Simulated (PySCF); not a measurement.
Two species compared at the same levels of theory.

First species: C7H11OP.
InChI=1S/C7H11OP/c1-4-6-7(5(2)3)9(6)8/h4-5,9H,1H2,2-3H3

Second species: C7H13NSi.
Numbering: `[CH:1]#[C:2][C@@:3]([CH3:4])([CH2:5][SiH2:6][CH3:7])[N:8]=[CH2:9]` (hydrogens: H10 on C1; H11, H12, H13 on C4; H14, H15 on C5; H16, H17 on Si6; H18, H19, H20 on C7; H21, H22 on C9)

Levels: PBE0/pcSseg-1 for dipole moment, HOMO energy, LUMO energy and HOMO–LUMO gap; GFN2-xTB for rotational constant A and rotational constant C. Geometries: GFN2-xTB. Each structure is a single optimised conformer of the isolated species, non-relativistic unless stated. Electronic properties by PySCF.

Dipoles, sizes and rotational constants follow the conformer. The torsions of the flexible species, by atom-mapped SMILES:
- `[CH2:1]=[CH:2][C:3]1=[C:4]([CH:5]([CH3:6])[CH3:7])[P@@H:8]1=[O:9]`: C1–C2–C3–C4 177°, C3–C4–C5–C6 123°
- `[CH:1]#[C:2][C@@:3]([CH3:4])([CH2:5][SiH2:6][CH3:7])[N:8]=[CH2:9]`: C2–C3–C5–Si6 79°, C3–C5–Si6–C7 -162°, C2–C3–N8–C9 116°

| property | column X | column Y |
| --- | --- | --- |
| dipole moment | 2.25 D | 4.29 D |
| HOMO energy | -7.30 eV | -7.11 eV |
| LUMO energy | -0.56 eV | -1.50 eV |
| HOMO–LUMO gap | 6.74 eV | 5.61 eV |
| rotational constant A | 1.882 GHz | 1.744 GHz |
| rotational constant C | 0.805 GHz | 0.740 GHz |

Q: Which column belongs to which species?

A: Column X is the second species and column Y the first. The first has 20 atoms and 76 electrons, the second 22 and 76.

Q: How does each property change from the first species to the second?

A: dipole moment -2.04 D; HOMO energy -0.19 eV; LUMO energy +0.94 eV; HOMO–LUMO gap +1.13 eV; rotational constant A +0.138 GHz; rotational constant C +0.065 GHz.

On the first: The dipole matches unit charges of opposite sign 0.89 Å apart (1 e·Å = 4.8032 D).

On the second: The dipole equals about 7.5 × 10⁻³⁰ C·m (1 D = 3.33564 × 10⁻³⁰ C·m).

Cost: of two timed runs behind this (PBE0/pcSseg-1 NMR shielding; inputs of 20 to 22 atoms), the shorter needed 34 s of wall time and the longer 2 min, on one thread of Intel Xeon 6975P-C or Intel Xeon at 2.5 GHz. The hosts were shared with other jobs.
